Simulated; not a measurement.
Geometry optimisation, DFT PBE, scalar-relativistic, plane waves, PAW.

Input:

```yaml
crystal:
  lattice:
    - [7.53, 0.0, 0.0]
    - [-3.765, 6.521171, 0.0]
    - [0.0, 0.0, 11.0]
  atoms:
    - { symbol: B, position: [0.0, 0.0, 0.09090909] }
    - { symbol: "N", position: [0.22222222, 0.11111112, 0.09090909] }
    - { symbol: B, position: [1.0e-08, 0.33333335, 0.09090909] }
    - { symbol: "N", position: [0.22222223, 0.44444446, 0.09090909] }
    - { symbol: B, position: [1.0e-08, 0.6666667, 0.09090909] }
    - { symbol: "N", position: [0.22222224, 0.77777781, 0.09090909] }
    - { symbol: B, position: [0.33333333, 0.0, 0.09090909] }
    - { symbol: "N", position: [0.55555556, 0.11111112, 0.09090909] }
    - { symbol: B, position: [0.33333334, 0.33333335, 0.09090909] }
    - { symbol: "N", position: [0.55555557, 0.44444446, 0.09090909] }
    - { symbol: B, position: [0.33333335, 0.6666667, 0.09090909] }
    - { symbol: "N", position: [0.55555557, 0.77777781, 0.09090909] }
    - { symbol: B, position: [0.66666667, 0.0, 0.09090909] }
    - { symbol: "N", position: [0.88888889, 0.11111112, 0.09090909] }
    - { symbol: B, position: [0.66666667, 0.33333335, 0.09090909] }
    - { symbol: "N", position: [0.8888889, 0.44444446, 0.09090909] }
    - { symbol: B, position: [0.66666668, 0.6666667, 0.09090909] }
    - { symbol: "N", position: [0.88888891, 0.77777781, 0.09090909] }
    - { symbol: C, position: [0.0, 0.16666667, 0.21], spin: 1.0 }
    - { symbol: H, position: [-0.29629629, 0.29629631, 0.18818182] }
    - { symbol: O, position: [-0.00652721, 0.26284413, 0.31454545] }
magnetization:
  spin_polarized: true
basis:
  ecutwfc: 420.0
kpoints:
  mp_grid: { grid: [2, 2, 1] }
hamiltonian:
  xc: pbe
scf:
  occupations: { method: gaussian, width: 0.02 }
  lower_state_search: "off"
relax:
  f_tol: 0.03
  max_steps: 60
  adjacent_minimum: "off"
```

Run as:

```bash
$ dft run input.yaml --threads 2 --pin off --max-ram 5120MiB --backend cpu --events-out ev --progress --plain --runs-dir out
```

**Question.** Where does it end, and by what steps?

**Answer.** The run converged. The force dipped under the threshold on the way, but the program's further checks kept it going. Limits of this set-up: coarse k mesh, slab without dipole correction. After 23 steps the energy has fallen by 7.139 eV; C19 moved furthest, 2.26 Å. The start is strongly strained (largest force component 10 eV/Å), so its close contacts needn't be bonds. Parted: B1–C19 (1.81 → 3.76 Å), B3–C19 (1.81 → 4.18 Å), N14–C19 (1.50 → 3.80 Å).

```json
{"step": "0", "energy less start (eV)": "0.0000", "largest force component (eV/Å)": "10.215", "accepted": "yes"}
{"step": "1", "energy less start (eV)": "-2.7468", "largest force component (eV/Å)": "7.358", "accepted": "yes"}
{"step": "2", "energy less start (eV)": "-4.2817", "largest force component (eV/Å)": "3.233", "accepted": "yes"}
{"step": "3", "energy less start (eV)": "-4.9331", "largest force component (eV/Å)": "2.013", "accepted": "yes"}
{"step": "4", "energy less start (eV)": "-5.5604", "largest force component (eV/Å)": "1.907", "accepted": "yes"}
{"step": "5", "energy less start (eV)": "-6.0523", "largest force component (eV/Å)": "1.318", "accepted": "yes"}
{"step": "6", "energy less start (eV)": "-6.4398", "largest force component (eV/Å)": "1.348", "accepted": "yes"}
{"step": "7", "energy less start (eV)": "-6.7564", "largest force component (eV/Å)": "0.755", "accepted": "yes"}
{"step": "8", "energy less start (eV)": "-6.9321", "largest force component (eV/Å)": "1.230", "accepted": "yes"}
{"step": "9", "energy less start (eV)": "-7.0361", "largest force component (eV/Å)": "0.592", "accepted": "yes"}
{"step": "10", "energy less start (eV)": "-7.0979", "largest force component (eV/Å)": "0.149", "accepted": "yes"}
{"step": "11", "energy less start (eV)": "-7.1067", "largest force component (eV/Å)": "0.141", "accepted": "yes"}
{"step": "12", "energy less start (eV)": "-7.1267", "largest force component (eV/Å)": "0.330", "accepted": "yes"}
{"step": "13", "energy less start (eV)": "-7.0241", "largest force component (eV/Å)": "4.042", "accepted": "no"}
{"step": "14", "energy less start (eV)": "-7.1328", "largest force component (eV/Å)": "0.031", "accepted": "yes"}
{"step": "15", "energy less start (eV)": "-7.1358", "largest force component (eV/Å)": "0.099", "accepted": "yes"}
{"step": "16", "energy less start (eV)": "-7.1379", "largest force component (eV/Å)": "0.108", "accepted": "yes"}
{"step": "17", "energy less start (eV)": "-7.1385", "largest force component (eV/Å)": "0.118", "accepted": "yes"}
{"step": "18", "energy less start (eV)": "-7.1388", "largest force component (eV/Å)": "0.117", "accepted": "yes"}
{"step": "19", "energy less start (eV)": "-7.1389", "largest force component (eV/Å)": "0.091", "accepted": "yes"}
{"step": "20", "energy less start (eV)": "-7.1390", "largest force component (eV/Å)": "0.048", "accepted": "yes"}
{"step": "21", "energy less start (eV)": "-7.1391", "largest force component (eV/Å)": "0.019", "accepted": "yes"}
{"step": "22", "energy less start (eV)": "-7.1391", "largest force component (eV/Å)": "0.052", "accepted": "yes"}
{"step": "23", "energy less start (eV)": "-7.1391", "largest force component (eV/Å)": "0.022", "accepted": "yes"}
```

```xyz
21
Lattice="7.5300 0.0000 0.0000 -3.7650 6.5212 0.0000 0.0000 0.0000 11.0000" Properties=species:S:1:pos:R:3
B 0.003 0.035 0.774
N 1.258 0.760 0.775
B -1.249 2.212 0.758
N 0.003 2.934 0.719
B -2.503 4.384 0.757
N -1.252 5.107 0.718
B 2.513 0.031 0.758
N 3.768 0.743 0.788
B 1.255 2.212 0.758
N 2.498 2.942 0.787
B 0.003 4.383 0.716
N 1.257 5.107 0.719
B 5.021 0.031 0.758
N 6.277 0.760 0.777
B 3.768 2.209 1.019
N 5.037 2.942 0.787
B 2.509 4.384 0.757
N 3.768 5.106 0.772
C -0.430 0.512 4.483
H -3.762 2.211 2.384
O -0.868 1.375 5.076
```

The run took 3 min on 2 threads of Intel(R) Xeon(R) Platinum 8488C (Sapphire Rapids), on a shared host, peak memory 1 GiB.
